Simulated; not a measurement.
Spin gap: PBE against PBE0 for 8 3d-metal species (kcal/mol; each level at its own relaxed geometries; where no basis is named, def2-TZVP; DFT functionals carry a dispersion term only where D3 is named).

```json
[
 {"species": "CoH2", "quantity": "doublet above quartet", "PBE": "-2.3", "r2SCAN": "7.1", "B3LYP (VWN5)": "8.0", "PBE0": "12.7", "PBE − PBE0": "-15.0"},
 {"species": "CuS", "quantity": "quartet above doublet", "PBE": "37.9", "r2SCAN": "36.1", "B3LYP (VWN5)": "43.0", "PBE0": "44.5", "PBE − PBE0": "-6.6"},
 {"species": "ZnCl2", "quantity": "triplet above singlet", "PBE": "77.0", "r2SCAN": "79.0", "B3LYP (VWN5)": "79.0", "PBE0": "81.7", "PBE − PBE0": "-4.6"},
 {"species": "Zn(OH)2", "quantity": "triplet above singlet", "PBE": "75.9", "r2SCAN": "75.3", "B3LYP (VWN5)": "78.3", "PBE0": "79.9", "PBE − PBE0": "-4.0"},
 {"species": "TiH2", "quantity": "quintet above triplet", "PBE": "51.8", "r2SCAN": "51.7", "B3LYP (VWN5)": "55.7", "PBE0": "55.3", "PBE − PBE0": "-3.5"},
 {"species": "TiF4", "quantity": "triplet above singlet", "PBE": "118.2", "r2SCAN": "116.7", "B3LYP (VWN5)": "111.3", "PBE0": "112.2", "PBE − PBE0": "+5.9"},
 {"species": "NTi", "quantity": "quartet above doublet", "PBE": "37.8", "r2SCAN": "28.4", "B3LYP (VWN5)": "30.9", "PBE0": "29.8", "PBE − PBE0": "+8.1"},
 {"species": "[TiF3]+", "quantity": "triplet above singlet", "PBE": "100.5", "r2SCAN": "96.6", "B3LYP (VWN5)": "90.0", "PBE0": "90.4", "PBE − PBE0": "+10.0"}
]
```

Over these rows PBE lies above PBE0 in 3 and below it in 5. Mean signed difference -1.22 kcal/mol (median -3.76), mean absolute 7.22 kcal/mol. Range: -15.0 (CoH2) to +10.0 ([TiF3]+); nearest: TiH2.

Energies are electronic, between relaxed structures, without zero-point terms. PBE0 is itself an approximate functional, so these are differences between two approximations. How the rows were picked: each rests on the lowest structure that PBE0 found for a species, and only if it has the bonds drawn (isomer and cluster sets apart). 19 such values of this class stand on points that pass the checks (modes over 15 cm⁻¹, clear bonding, no singlet with degenerate open orbitals and, where defined, T1 under 0.022 for singlets or 0.03 for open shells and <S²> within 0.1 of the pure value); species with a large T1 in CCSD(T) are not taken. For 8 of them PBE reaches like points (same bonds, angles within 12°, torsions within 30°, angle sums at three-coordinate atoms within 8°; open shells and d metals also within 0.045 Å and 12 % in the top mode, and no diatomic both longer by over 0.015 Å and stiffer by over 3 % at one level) that pass too; the other 11 are left out, so the spread may be understated. All of them are shown. Differences are taken before rounding.
